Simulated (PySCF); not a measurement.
Give a PBE0-D3(BJ)/def2-SVP geometry of benzenepropanethiol (`SCCCc1ccccc1`).

Z-matrix in Å and degrees, rows numbered from 1:
```
S 
C   1  1.8214
C   2  1.5208  1  115.26
C   3  1.5306  2  114.82  1   -58.77
C   4  1.5049  3  113.01  2   -59.92
C   5  1.4005  4  120.67  3   -79.10
C   6  1.3929  5  120.98  4   177.86
C   7  1.3946  6  120.12  5    -0.11
C   8  1.3935  7  119.52  6     0.11
C   9  1.3943  8  120.19  7    -0.04
H   1  1.3520  2   96.76  3   -61.07
H   2  1.1019  1  103.91  3  -120.95
H   2  1.1002  1  109.12  3   125.27
H   3  1.1047  2  107.60  1   179.19
H   3  1.1041  2  109.42  1    64.26
H   4  1.1011  3  108.77  2    61.96
H   4  1.1018  3  108.59  2   178.12
H   6  1.0944  5  119.36  4    -2.52
H   7  1.0930  6  119.84  5   179.65
H   8  1.0927  7  120.22  6   179.90
H   9  1.0929  8  120.07  7   179.85
H  10  1.0937  5  119.05  4     1.97
```

Of the pairs four or more bonds apart, C5···H12 is among the closest relative to their van der Waals radii: 2.76 Å, 95 % of the sum of Bondi's values. The C–C distances run from 1.393 Å (C6–C7, aromatic) to 1.531 Å (C3–C4, drawn single), a spread of 0.138 Å. S1 (thiol sulfur) is bent (angle 96.8°). The 6-membered ring C5–C6–C7–C8–C9–C10 has internal angles of 118.3° to 121.0°; it is planar, 0.00 Å rms from its mean plane, widest ring torsion 0°.

Computed with PySCF 2.14.0, PBE0-D3(BJ)/def2-SVP geometry optimisation, gas phase.

Point group: C1 (no symmetry element, even within 0.4 Å). PBE0-D3(BJ)/def2-SVP frequencies: not computed here. One conformer, not necessarily the lowest (H–S1–C2–C3 -61°, S1–C2–C3–C4 -59°, C2–C3–C4–C5 -60°, C3–C4–C5–C6 -79°).

Hardware: one thread of an Arm Neoverse V2, no GPU, shared host with 192 logical CPUs at a one-minute load of 89. Cost: 3.2 min wall, 0.94 GiB resident at most. These figures are those of the optimisation.
